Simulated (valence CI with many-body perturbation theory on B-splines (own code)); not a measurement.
# E1 line list for Rg XXX

Method: configuration interaction combined with many-body perturbation theory (CI+MBPT): four valence electrons over a frozen Dirac-Fock core [Xe] 4f14 5d10, radial functions for each j: 7 s, 7 p, 7 d, 7 f, 4 g, 2 h, with the one-electron correlation potential Σ1 (screened to all orders), the two-electron term Σ2, the three-electron term Σ3, Breit, model QED; selected single and double excitations, second order for the rest, scaled by the run's own slope (own B-spline code, finite nucleus).

No measured spectrum was set against this ion. As an estimate, large intervals hold to a few tenths of a per cent, small ones and those within an open d or f shell to about a per cent. The start configuration was taken from a lighter ion of the sequence.

Lines 151 to 200 of 568 in falling wavelength, among levels below 318830 cm⁻¹, chosen from the strongest by gf and those to the six lowest levels. Wavelengths and rates use the calculated energies. Electric multipoles are in the length gauge, E1 and E2 with the static RPA response of the core. Weak lines are less certain than strong ones. Lines between different terms over intervals too small for the method are left out, as are lines whose strength nearly cancels. Where a level lies close to another of its J and parity, the split of strength between their lines is uncertain. The highest levels of a list are the least certain.

Levels are named by their leading jj configuration (3d3/2^4 stands for four electrons in 3d with j = 3/2), which in mixed levels can hold well under half, so a name can repeat and another be missing. Letters in brackets count levels of one name in rising energy.

| λ vac (Å) | Upper | Lower | A (s⁻¹) | S (a.u.) with core polarisation | S without |
| --- | --- | --- | --- | --- | --- |
| 1504 | (5f7/2^3 6s) J=8 | (5f5/2^2 5f7/2^2) J=7 [c] | 8.96e+03 | 2.56e-04 | 3.80e-04 |
| 1503 | (5f5/2 5f7/2 6s^2) J=5 | (5f5/2^2 5f7/2 6s) J=5 [b] | 8.20e+03 | 1.51e-04 | 2.25e-04 |
| 1500 | (5f5/2 5f7/2^2 6s) J=4 [d] | (5f5/2^2 5f7/2^2) J=4 [b] | 1.64e+04 | 2.45e-04 | 3.67e-04 |
| 1495 | (5f7/2^2 6s^2) J=2 | (5f5/2 5f7/2^2 6s) J=3 [d] | 3.45e+04 | 2.85e-04 | 4.21e-04 |
| 1483 | (5f5/2 5f7/2^3) J=5 [d] | (5f5/2 5f7/2^2 6s) J=6 [b] | 8.46e+03 | 1.50e-04 | 2.21e-04 |
| 1480 | (5f5/2^2 5f7/2 6s) J=1 [a] | (5f5/2^4) J=0 | 3.04e+03 | 1.46e-05 | 2.22e-05 |
| 1476 | (5f5/2 5f7/2 6s^2) J=2 | (5f5/2^2 5f7/2 6s) J=1 [b] | 1.87e+04 | 1.48e-04 | 2.18e-04 |
| 1474 | (5f5/2 5f7/2^2 6s) J=3 [e] | (5f5/2^2 5f7/2^2) J=2 [e] | 1.30e+04 | 1.44e-04 | 2.11e-04 |
| 1471 | (5f5/2 5f7/2^2 6s) J=3 [b] | (5f5/2^2 5f7/2^2) J=3 [a] | 1.18e+04 | 1.29e-04 | 1.92e-04 |
| 1466 | (5f7/2^3 6s) J=8 | (5f5/2^2 5f7/2^2) J=8 [c] | 9.26e+03 | 2.45e-04 | 3.62e-04 |
| 1459 | (5f5/2^2 5f7/2 6s) J=7 [b] | (5f5/2^3 5f7/2) J=8 | 2.40e+04 | 5.52e-04 | 8.16e-04 |
| 1456 | (5f5/2 5f7/2^2 6s) J=3 [a] | (5f5/2^2 6s^2) J=4 | 2.01e+04 | 2.14e-04 | 3.18e-04 |
| 1451 | (5f5/2^2 5f7/2 6s) J=4 [b] | (5f5/2^3 5f7/2) J=4 [a] | 2.56e+04 | 3.48e-04 | 5.13e-04 |
| 1451 | (5f5/2^2 5f7/2 6s) J=2 [c] | (5f5/2^3 5f7/2) J=3 [b] | 5.40e+04 | 4.07e-04 | 6.01e-04 |
| 1443 | (5f5/2^2 5f7/2 6s) J=5 [d] | (5f5/2^3 5f7/2) J=5 [b] | 1.97e+04 | 3.20e-04 | 4.75e-04 |
| 1438 | (5f7/2^4) J=5 | (5f5/2 5f7/2^2 6s) J=6 [c] | 1.25e+04 | 2.02e-04 | 3.05e-04 |
| 1436 | (5f5/2^3 5f7/2) J=6 [b] | (5f5/2^3 6s) J=5 | 2.45e+03 | 4.66e-05 | 6.62e-05 |
| 1434 | (5f5/2 5f7/2^2 6s) J=4 [f] | (5f5/2^2 5f7/2^2) J=3 [d] | 9.43e+03 | 1.24e-04 | 1.80e-04 |
| 1431 | (5f5/2 5f7/2 6s^2) J=6 | (5f5/2^2 5f7/2 6s) J=7 [b] | 8.46e+03 | 1.59e-04 | 2.33e-04 |
| 1424 | (5f5/2 5f7/2^2 6s) J=9 | (5f5/2^2 5f7/2^2) J=8 [b] | 1.23e+04 | 3.33e-04 | 4.90e-04 |
| 1424 | (5f7/2^3 6s) J=4 [a] | (5f5/2 5f7/2 6s^2) J=4 | 1.27e+04 | 1.63e-04 | 2.44e-04 |
| 1423 | (5f5/2 5f7/2^2 6s) J=7 [b] | (5f5/2^2 5f7/2^2) J=8 [a] | 9.68e+03 | 2.07e-04 | 3.03e-04 |
| 1420 | (5f7/2^3 6s) J=7 | (5f5/2 5f7/2^3) J=8 [a] | 1.06e+04 | 2.25e-04 | 3.28e-04 |
| 1419 | (5f5/2^3 6s) J=3 | (5f5/2^4) J=2 | 2.66e+04 | 2.63e-04 | 3.84e-04 |
| 1411 | (5f5/2 5f7/2^2 6s) J=2 [b] | (5f5/2^2 5f7/2^2) J=2 [b] | 2.13e+04 | 1.48e-04 | 2.23e-04 |
| 1410 | (5f5/2^2 5f7/2 6s) J=5 [b] | (5f5/2^3 5f7/2) J=5 [a] | 2.84e+02 | 4.32e-06 | 6.52e-06 |
| 1409 | (5f7/2^3 6s) J=5 [a] | (5f5/2 5f7/2 6s^2) J=5 | 9.91e+03 | 1.51e-04 | 2.25e-04 |
| 1408 | (5f5/2^2 5f7/2 6s) J=2 [c] | (5f5/2^3 5f7/2) J=2 [a] | 1.50e+04 | 1.03e-04 | 1.52e-04 |
| 1403 | (5f5/2^2 5f7/2 6s) J=3 [b] | (5f5/2^3 5f7/2) J=4 [a] | 1.80e+04 | 1.72e-04 | 2.54e-04 |
| 1400 | (5f5/2^2 5f7/2^2) J=2 [b] | (5f5/2^3 6s) J=1 | 2.42e+04 | 1.64e-04 | 2.45e-04 |
| 1397 | (5f7/2^4) J=5 | (5f5/2 5f7/2^2 6s) J=5 [c] | 7.35e+03 | 1.09e-04 | 1.64e-04 |
| 1396 | (5f5/2 5f7/2^2 6s) J=9 | (5f5/2^2 5f7/2^2) J=9 | 2.22e+04 | 5.66e-04 | 8.28e-04 |
| 1396 | (5f5/2^2 5f7/2 6s) J=7 [b] | (5f5/2^3 5f7/2) J=7 | 7.27e+03 | 1.46e-04 | 2.10e-04 |
| 1379 | (5f5/2 5f7/2^2 6s) J=4 [c] | (5f5/2^2 6s^2) J=4 | 2.75e+04 | 3.21e-04 | 4.81e-04 |
| 1377 | (5f5/2 5f7/2^3) J=6 [d] | (5f5/2 5f7/2^2 6s) J=6 [d] | 2.23e+04 | 3.74e-04 | 5.34e-04 |
| 1377 | (5f5/2^2 6s^2) J=4 | (5f5/2^3 6s) J=5 | 2.93e+03 | 3.39e-05 | 5.02e-05 |
| 1373 | (5f5/2^2 5f7/2 6s) J=4 [c] | (5f5/2^3 5f7/2) J=4 [a] | 1.03e+04 | 1.18e-04 | 1.77e-04 |
| 1370 | (5f5/2 5f7/2^2 6s) J=3 [g] | (5f5/2 5f7/2 6s^2) J=4 | 1.25e+04 | 1.11e-04 | 1.61e-04 |
| 1365 | (5f5/2^2 5f7/2^2) J=2 [c] | (5f5/2^3 6s) J=1 | 1.56e+04 | 9.81e-05 | 1.48e-04 |
| 1364 | (5f5/2^3 5f7/2) J=5 [c] | (5f5/2^3 6s) J=5 | 3.00e+03 | 4.14e-05 | 6.13e-05 |
| 1355 | (5f7/2^3 6s) J=5 [b] | (5f5/2 5f7/2^3) J=6 [a] | 2.71e+04 | 3.66e-04 | 5.40e-04 |
| 1351 | (5f7/2^2 6s^2) J=6 | (5f5/2 5f7/2^2 6s) J=6 [b] | 3.45e+04 | 5.46e-04 | 8.14e-04 |
| 1345 | (5f5/2 5f7/2^2 6s) J=5 [e] | (5f5/2^2 5f7/2^2) J=4 [d] | 5.08e+04 | 6.72e-04 | 9.85e-04 |
| 1330 | (5f7/2^3 6s) J=7 | (5f5/2 5f7/2^3) J=7 [a] | 5.51e+03 | 9.60e-05 | 1.45e-04 |
| 1322 | (5f5/2 5f7/2^3) J=6 [c] | (5f5/2^2 5f7/2 6s) J=5 [d] | 1.46e+04 | 2.16e-04 | 3.19e-04 |
| 1314 | (5f5/2 5f7/2^2 6s) J=4 [g] | (5f5/2^2 5f7/2^2) J=3 [d] | 1.59e+04 | 1.60e-04 | 2.35e-04 |
| 1313 | (5f5/2 5f7/2^2 6s) J=3 [b] | (5f5/2^3 5f7/2) J=3 [c] | 2.21e+04 | 1.73e-04 | 2.54e-04 |
| 1311 | (5f5/2^3 5f7/2) J=4 [c] | (5f5/2^3 6s) J=4 | 8.42e+02 | 8.42e-06 | 1.30e-05 |
| 1310 | (5f5/2^2 5f7/2 6s) J=3 [d] | (5f5/2^3 5f7/2) J=3 [b] | 1.43e+04 | 1.11e-04 | 1.65e-04 |
| 1310 | (5f5/2 5f7/2^2 6s) J=3 [e] | (5f5/2^2 5f7/2^2) J=4 [d] | 2.01e+04 | 1.56e-04 | 2.28e-04 |

The run behind this took 3.7 min (wall time) on one thread of Intel Xeon at 2.3 GHz. The host was shared, so the time is rough.
